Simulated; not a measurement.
Reactions of `O[BH][GeH3]`.

Computed with an electronic-structure code on PBE0-D4/def2-TZVP structures; ΔE is electronic, products minus reactants. CCSD(T)/CBS adds triple-zeta CCSD(T) − MP2 to the extrapolated MP2 energy (def2 sets, frozen cores). This one scheme is used for every species. Functionals use def2-TZVPP. def2 core potentials past Kr. For Ga, Ge, Te outer-core shells are correlated without core-valence functions, which leaves a few kJ/mol of doubt a bond. Scalar relativity is left out up to krypton. Each species was taken in one conformer, which may not be the lowest. Close contacts that the SMILES don't draw, and that count in the energies: Ga···O 2.21 Å in `OB[NH][GaH2]`.

```tsv
reaction	PBE-D4 (kcal/mol)	MP2/CBS(def2) (kcal/mol)	B2PLYP (kcal/mol)	CCSD(T)/CBS(def2) (kcal/mol)
`O[BH][GeH3]` + `FCS` → `OBC(F)S` + GeH₄	-5.3	-5.6	-5.8	-5.3
`O[BH][GeH3]` + `[NH2][GaH2]` → `OB[NH][GaH2]` + GeH₄	-24.5	-27.5	-27.1	-26.7
`O[BH][GeH3]` + H₂Te → `OB[TeH]` + GeH₄	-15.0	-17.2	-15.1	-15.0
`O[BH][GeH3]` + CH₃OH → `OBCO` + GeH₄	-4.5	-4.7	-5.0	-4.3
`O[BH][GeH3]` + `OCBCl` → `ClBC[O][GeH3]` + `BO`	-2.2	-6.8	-6.9	-5.5
`O[BH][GeH3]` + `O[SiH2][SiH3]` → `OBO[SiH2][SiH3]` + GeH₄	-34.7	-37.1	-37.9	-36.6
`O[BH][GeH3]` + `N[SiH](O)O` → `O[SiH](O)[NH][GeH3]` + `BO`	-1.9	-6.2	-5.2	-4.9
`O[BH][GeH3]` + `NB(O)F` → `NB(F)[O][GeH3]` + `BO`	-7.7	-11.9	-12.5	-10.8
`O[BH][GeH3]` + `N=CBO` → `OB/C=[N]/[GeH3]` + `BO`	2.9	-0.6	-0.4	1.1
`O[BH][GeH3]` + BH₃ → `B[BH][GeH3]` + H₂O	25.0	29.8	30.7	28.8
```

Largest T1 diagnostic: 0.014, for `[NH2][GaH2]`.

Wall times of runs on species here (3 to 12 atoms): PBE-D4/def2-TZVPP single point (24 runs), 0.25 to 12 s each on 2 to 4 threads, plus one NVIDIA H100 GPU for one of the runs; PBE0-D4/def2-TZVP vibrational analysis (20 runs), 0.8 s to 2.8 min each on 2 to 4 threads. They ran on various AMD EPYC, Arm Neoverse and Intel Xeon processors (where recorded). Some hosts and some GPUs were shared with other jobs. The program was a development build.
